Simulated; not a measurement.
Two structures of C2H4BrCl, singlet, reached by relaxing down either side of one saddle point (PBE0-D4/def2-TZVP). Energies are electronic, without zero-point energy. Computed with an electronic-structure code (basis: def2-TZVPP and def2-QZVPP); correlated methods freeze the cores. Filled d shells of the heavier atoms are correlated. The def2 sets are not built for correlating such inner shells, so the correlated values are less sure here. Extrapolation: Hartree–Fock as exp(−7.88 √X), correlation as X^−2.97. First:

Br1  (-1.395, -1.641, 0.576)
C2  (-0.162, -0.507, -0.419)
Cl3  (1.300, -1.407, -0.849)
H4  (-0.677, -0.290, -1.350)
C5  (0.171, 0.730, 0.367)
H6  (-0.742, 1.281, 0.595)
H7  (0.835, 1.366, -0.222)
H8  (0.670, 0.469, 1.301)
(Å)

Second:

```xyz
8
angstrom
Br -1.0461 -1.6460 2.3004
C 0.1176 0.0246 -1.0207
Cl 1.3023 -1.1519 -1.4153
H -0.7871 -0.0682 -1.6088
C 0.2880 0.9488 -0.0885
H -0.5036 1.6630 0.1036
H 1.2048 1.0282 0.4825
H -0.5759 -0.7986 1.2467
```

(1) Which bonds change from the first to the second?

(2) Give the saddle point's structure and its height above each. (An estimate is asked for; the value comes from the calculation.)

The T1 diagnostic stays at or below 0.028. The T1 diagnostic is large here, which may signal multireference character or strong orbital relaxation, so CCSD(T) is less sure.

Results:

(1) C₂H₄BrCl (CC(Cl)Br) → C₂H₃Cl (C=CCl) + HBr; bonds formed: Br1–H8; bonds broken: Br1–C2, C5–H8.

(2) By the calculation: 2.486 eV above the first and 1.668 eV above the second (CCSD(T) at an estimated basis limit (MP2 extrapolated from triple and quadruple zeta, plus CCSD(T) − MP2 in triple zeta)).
Br1  (-1.124, -1.692, 1.427)
C2  (0.026, -0.203, -0.779)
Cl3  (1.267, -1.123, -1.394)
H4  (-0.950, -0.418, -1.196)
C5  (0.224, 0.769, 0.215)
H6  (-0.514, 1.569, 0.216)
H7  (1.249, 1.060, 0.422)
H8  (-0.178, 0.037, 1.089)
(Å)

For scale, one of the runs: CCSD(T)/def2-TZVPP, 208 basis functions, launched by `dft run in.yaml --threads 4 --pin off --events-out ev --progress --plain --max-ram 9574MiB`. The run took 100 s on 4 CPU threads of an Arm Neoverse V1 (shared host), with 2.8 GiB of host memory at its peak.
